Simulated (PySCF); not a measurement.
Isomers of C3H11NO2Si2, mass 149.033 u with the commonest isotopes. The calculation used PBE0/pcSseg-1 in PySCF (dipole) on a GFN2-xTB geometry, gas phase. One conformer each, none proved a minimum here; rigid rotors.

Question: Order these by rotational constant C, smallest first.
A. `[CH3:1][O:2][Si@@H:3]([SiH3:4])[NH:5][C:6]([CH3:7])=[O:8]` with C1–O2–Si3–Si4 72°, O2–Si3–N5–C6 -148°, Si3–N5–C6–C7 -178°
B. `[CH3:1][O:2][CH2:3][SiH2:4][N:5]([SiH3:6])[CH:7]=[O:8]` with C1–O2–C3–Si4 -176°, O2–C3–Si4–N5 -175°, C3–Si4–N5–Si6 5°, Si4–N5–C7–O8 0°
C. `[CH3:1][N:2]([CH3:3])[C:4](=[O:5])[SiH2:6][O:7][SiH3:8]` with C1–N2–C4–O5 -1°, N2–C4–Si6–O7 -178°, C4–Si6–O7–Si8 -1°
D. `[CH3:1][N:2]([SiH3:3])[CH2:4][SiH2:5][O:6][CH:7]=[O:8]` with C1–N2–C4–Si5 -65°, N2–C4–Si5–O6 -49°, C4–Si5–O6–C7 88°, Si5–O6–C7–O8 5°

Answer: B (581.5 MHz), C (669.2 MHz), A (703.3 MHz), D (934.8 MHz).

Question: Order these by rotational constant B, largest first.
A. `[CH3:1][O:2][Si@@H:3]([SiH3:4])[NH:5][C:6]([CH3:7])=[O:8]` with C1–O2–Si3–Si4 72°, O2–Si3–N5–C6 -148°, Si3–N5–C6–C7 -178°
B. `[CH3:1][O:2][CH2:3][SiH2:4][N:5]([SiH3:6])[CH:7]=[O:8]` with C1–O2–C3–Si4 -176°, O2–C3–Si4–N5 -175°, C3–Si4–N5–Si6 5°, Si4–N5–C7–O8 0°
C. `[CH3:1][N:2]([CH3:3])[C:4](=[O:5])[SiH2:6][O:7][SiH3:8]` with C1–N2–C4–O5 -1°, N2–C4–Si6–O7 -178°, C4–Si6–O7–Si8 -1°
D. `[CH3:1][N:2]([SiH3:3])[CH2:4][SiH2:5][O:6][CH:7]=[O:8]` with C1–N2–C4–Si5 -65°, N2–C4–Si5–O6 -49°, C4–Si5–O6–C7 88°, Si5–O6–C7–O8 5°

Answer: D (1097 MHz), A (972.7 MHz), C (848.1 MHz), B (762.7 MHz).

Question: Order these by radius of gyration √(Σ m r²/M), smallest first.
A. `[CH3:1][O:2][CH2:3][SiH2:4][N:5]([SiH3:6])[CH:7]=[O:8]` with C1–O2–C3–Si4 -176°, O2–C3–Si4–N5 -175°, C3–Si4–N5–Si6 5°, Si4–N5–C7–O8 0°
B. `[CH3:1][N:2]([SiH3:3])[CH2:4][SiH2:5][O:6][CH:7]=[O:8]` with C1–N2–C4–Si5 -65°, N2–C4–Si5–O6 -49°, C4–Si5–O6–C7 88°, Si5–O6–C7–O8 5°
C. `[CH3:1][N:2]([CH3:3])[C:4](=[O:5])[SiH2:6][O:7][SiH3:8]` with C1–N2–C4–O5 -1°, N2–C4–Si6–O7 -178°, C4–Si6–O7–Si8 -1°
D. `[CH3:1][O:2][Si@@H:3]([SiH3:4])[NH:5][C:6]([CH3:7])=[O:8]` with C1–O2–Si3–Si4 72°, O2–Si3–N5–C6 -148°, Si3–N5–C6–C7 -178°

Answer: B (2.078 Å), D (2.231 Å), C (2.265 Å), A (2.428 Å).

```json
{"SMILES": "CN([SiH3])C[SiH2]OC=O", "point group": "C1", "Ia (u·Å²)": "285.57", "Ib (u·Å²)": "460.52", "Ic (u·Å²)": "540.62", "κ": "-0.61", "μa (D)": "0.05", "μb (D)": "1.53", "μc (D)": "0.82"}
{"SMILES": "CO[Si@@H]([SiH3])NC(C)=O", "point group": "C1", "Ia (u·Å²)": "245.73", "Ib (u·Å²)": "519.56", "Ic (u·Å²)": "718.56", "κ": "-0.60", "μa (D)": "0.77", "μb (D)": "3.43", "μc (D)": "0.05"}
{"SMILES": "CN(C)C(=O)[SiH2]O[SiH3]", "point group": "near Cs", "Ia (u·Å²)": "178.21", "Ib (u·Å²)": "595.88", "Ic (u·Å²)": "755.18", "κ": "-0.83", "μa (D)": "4.56", "μb (D)": "1.34", "μc (D)": "0.08"}
{"SMILES": "COC[SiH2]N([SiH3])C=O", "point group": "–", "Ia (u·Å²)": "225.30", "Ib (u·Å²)": "662.64", "Ic (u·Å²)": "869.04", "κ": "-0.78", "μa (D)": "0.45", "μb (D)": "4.32", "μc (D)": "0.22"}
```

Run times: 4 timed runs behind this (PBE0/pcSseg-1 NMR shielding; inputs of 19 atoms) took 64 s to 1.8 min of wall time each, on one thread of Arm Neoverse N1 or Intel Xeon at 2.5 GHz. The hosts were shared with other jobs, which can slow a run.
